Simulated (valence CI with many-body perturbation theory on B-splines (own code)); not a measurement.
## Ra XXIV: E2, M1 decay

Computed by relativistic CI+MBPT: five valence electrons over a frozen Dirac-Fock core [Kr] 4d10 4f14, radial functions for each j: 9 s, 9 p, 8 d, 6 f, 3 g, 1 h, with the one-electron correlation potential Σ1, the two-electron term Σ2, the three-electron term Σ3, Breit, model QED; selected CI, second order for the rest (own B-spline code, finite nucleus).

No measured levels were compared; by estimate levels hold to about 250 cm⁻¹ or 0.2 % of their energy and the worst to 1 %, as in measured heavy ions of charge 2 to 7; those with d or f electrons hold less well. The list stops below the first excitations out of the core.

Lines 1 to 12 of 12 in falling wavelength, among levels below 109.81 eV, chosen from the decays that carry over 1 % of a level's rate. Wavelengths and rates use the calculated energies, so an error of 2000 cm⁻¹ moves a line at 26.94 nm by 0.54 % and its rate by three times that or more. Electric multipoles are in the length gauge, E1 and E2 with the static RPA response of the core. S is in atomic units (e²a₀⁴ for E2 and M2, e²a₀⁶ for E3), for M1 in squared Bohr magnetons. Weak lines are less certain than strong ones. Lines between different terms over intervals too small for the method are left out, as are lines whose strength nearly cancels.

Levels are named by their leading jj configuration (3d3/2^4 stands for four electrons in 3d with j = 3/2), which in mixed levels can hold well under half, so a name can repeat and another be missing.

| λ vac (nm) | Upper | Lower | Type | A (s⁻¹) | S (a.u.) |
| --- | --- | --- | --- | --- | --- |
| 26.94 | (5s^2 5p1/2 5p3/2^2) J=3/2 | (5s^2 5p1/2^2 5p3/2) J=3/2 | M1 | 9.60e+05 | 2.78e+00 |
| 26.94 | (5s^2 5p1/2 5p3/2^2) J=3/2 | (5s^2 5p1/2^2 5p3/2) J=3/2 | E2 | 2.14e+04 | 1.08e-01 |
| 26.60 | (5s^2 5p3/2^3) J=3/2 | (5s^2 5p1/2 5p3/2^2) J=1/2 | M1 | 2.43e+05 | 6.78e-01 |
| 26.60 | (5s^2 5p3/2^3) J=3/2 | (5s^2 5p1/2 5p3/2^2) J=1/2 | E2 | 2.79e+04 | 1.33e-01 |
| 25.29 | (5s^2 5p1/2 5p3/2^2) J=5/2 | (5s^2 5p1/2^2 5p3/2) J=3/2 | M1 | 1.69e+05 | 6.08e-01 |
| 25.29 | (5s^2 5p1/2 5p3/2^2) J=5/2 | (5s^2 5p1/2^2 5p3/2) J=3/2 | E2 | 8.94e+04 | 4.95e-01 |
| 24.59 | (5s^2 5p3/2^3) J=3/2 | (5s^2 5p1/2 5p3/2^2) J=5/2 | M1 | 2.98e+05 | 6.56e-01 |
| 24.59 | (5s^2 5p3/2^3) J=3/2 | (5s^2 5p1/2 5p3/2^2) J=5/2 | E2 | 1.72e+05 | 5.51e-01 |
| 23.47 | (5s^2 5p1/2 5p3/2^2) J=1/2 | (5s^2 5p1/2^2 5p3/2) J=3/2 | M1 | 6.24e+05 | 5.98e-01 |
| 23.47 | (5s^2 5p1/2 5p3/2^2) J=1/2 | (5s^2 5p1/2^2 5p3/2) J=3/2 | E2 | 9.01e+04 | 1.14e-01 |
| 23.20 | (5s^2 5p3/2^3) J=3/2 | (5s^2 5p1/2 5p3/2^2) J=3/2 | M1 | 1.26e+06 | 2.34e+00 |
| 23.20 | (5s^2 5p3/2^3) J=3/2 | (5s^2 5p1/2 5p3/2^2) J=3/2 | E2 | 3.93e+04 | 9.45e-02 |

Cost: the calculation behind this needed 1.9 min of wall time on one thread of Arm Neoverse V2. The host was shared with other jobs, which can slow a run.
